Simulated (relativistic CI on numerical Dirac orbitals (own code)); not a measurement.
Sensitivity of the levels of Bh LXXXI to α and to the nuclear radius

These numbers are calculated, not measured: Dirac-Coulomb-Breit CI, KLI orbitals optimised for each configuration, derivatives by finite differences, unscaled Slater integrals, QED left out (own radial code, finite nucleus).

Configuration list (outside the closed core [Ne]): 3s²3p⁶3d⁹, 3s²3p⁵3d¹⁰, 3s3p⁶3d¹⁰, 3s²3p⁶3d⁸4s, 3s²3p⁶3d⁸4p, 3s²3p⁶3d⁸4d, 3s²3p⁴3d¹⁰4s, 3s²3p⁵3d⁹4s. Levels of other configurations are missing.

With x = (α/α₀)² − 1 an excitation energy changes as ω = ω₀ + qx; K = 2q/ω₀ is the relative enhancement. Terms are leading LS components, so labels can repeat. The field-shift factor is F = δν/δ⟨r²⟩ for the transition from the lowest level.

Lowest level 3s²3p⁶3d⁹ ²D5/2.

```tsv
Level	ω₀ (cm⁻¹)	q (cm⁻¹)	K	F (GHz/fm²)
3s²3p⁶3d⁹ ²D3/2	3102141	3.234e+06	2.08	623
3s²3p⁵3d¹⁰ ²P°3/2	8279942	3.762e+06	0.909	1210
3s²3p⁵3d¹⁰ ²P°1/2	25301370	3.213e+07	2.54	-35900
3s3p⁶3d¹⁰ ²S1/2	29012702	3.309e+07	2.28	-199000
3s²3p⁶3d⁸4s ⁴F9/2	29962243	-1.286e+07	-0.858	75100
3s²3p⁶3d⁸4s ²F7/2	30008434	-1.283e+07	-0.855	75000
3s²3p⁶3d⁸4s ²D5/2	30098483	-1.283e+07	-0.853	75100
3s²3p⁶3d⁸4s ²D3/2	30123303	-1.282e+07	-0.851	75000
3s²3p⁶3d⁸4s ²S1/2	30392850	-1.275e+07	-0.839	74900
3s²3p⁶3d⁸4p ⁴D°7/2	31517487	-1.241e+07	-0.788	16400
3s²3p⁶3d⁸4p ²G°9/2	31535075	-1.242e+07	-0.787	16300
3s²3p⁶3d⁸4p ²P°3/2	31651382	-1.239e+07	-0.783	16400
3s²3p⁶3d⁸4p ²F°5/2	31661053	-1.24e+07	-0.783	16300
3s²3p⁶3d⁸4p ²P°1/2	31951401	-1.236e+07	-0.774	16400
3s²3p⁶3d⁸4s ⁴F7/2	33064981	-9.594e+06	-0.58	75700
3s²3p⁶3d⁸4s ⁴F5/2	33080426	-9.582e+06	-0.579	75700
3s²3p⁶3d⁸4s ⁴P5/2	33195685	-9.582e+06	-0.577	75700
3s²3p⁶3d⁸4s ⁴P3/2	33209868	-9.574e+06	-0.577	75700
3s²3p⁶3d⁸4s ²G9/2	33240291	-9.616e+06	-0.579	75700
3s²3p⁶3d⁸4s ²G7/2	33256013	-9.601e+06	-0.577	75700
3s²3p⁶3d⁸4s ⁴P3/2	33275993	-9.555e+06	-0.574	75700
3s²3p⁶3d⁸4s ²P1/2	33305861	-9.541e+06	-0.573	75700
3s²3p⁶3d⁸4p ⁴G°7/2	34616384	-9.163e+06	-0.529	16900
```

At this charge energies of transitions that change n are usually good to better than 1 %, and those within a shell (Δn = 0) to a few per cent.
